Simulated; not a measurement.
AlFH$_{3}$NO (`[NH2][Al]([OH])[F]`). Charge 0, multiplicity 1.

```xyz
7

N     0.171   -1.191    0.195
Al    0.376    0.536   -0.037
O    -0.876    1.625   -0.336
F     1.898    1.152    0.040
H     0.932   -1.825    0.372
H    -0.704   -1.687    0.172
H    -1.798    1.391   -0.404
```

Problem. List the harmonic frequencies (cm⁻¹, unscaled) at PBE0-D4/def2-TZVP. (An estimate is asked.)

Solution. The program gave: 206, 243, 250, 287, 355, 369, 586, 672, 697, 914, 950, 1567, 3623, 3713, 3984.

Problem. Is this a minimum?

Solution. Yes, all 15 modes are real.

Problem. Give the ideal-gas thermochemistry at 298.15 K and 1 bar (rigid rotor, harmonic oscillator; point group Cs, symmetry number 1).

Solution. Zero-point energy 110.2 kJ/mol; H(298) − E = 128.4 kJ/mol; entropy 314.0 J/(mol·K), of which translation 163.4, rotation 105.9, vibration 44.7; G(298) − E = 34.8 kJ/mol.

Problem. And at 400, 500, 600, 800 and 1000 K?

Solution. 
| T (K) | H − E (kJ/mol) | S (J/mol/K) | G − E (kJ/mol) |
| --- | --- | --- | --- |
| 400 | 138.3 | 342.6 | 1.3 |
| 500 | 149.0 | 366.4 | -34.2 |
| 600 | 160.4 | 387.0 | -71.9 |
| 800 | 184.3 | 421.5 | -152.8 |
| 1000 | 209.6 | 449.6 | -240.0 |

Problem. Rotational constants (cm⁻¹)?

Solution. 0.2205, 0.2074, 0.1069.

Wall-clock times of runs on this molecule (7 atoms): PBE0-D4/def2-TZVP relaxation, 15 s; PBE0-D4/def2-TZVP vibrational analysis, 2.7 min. They ran on 2 threads (processor not recorded). The program was a development build.
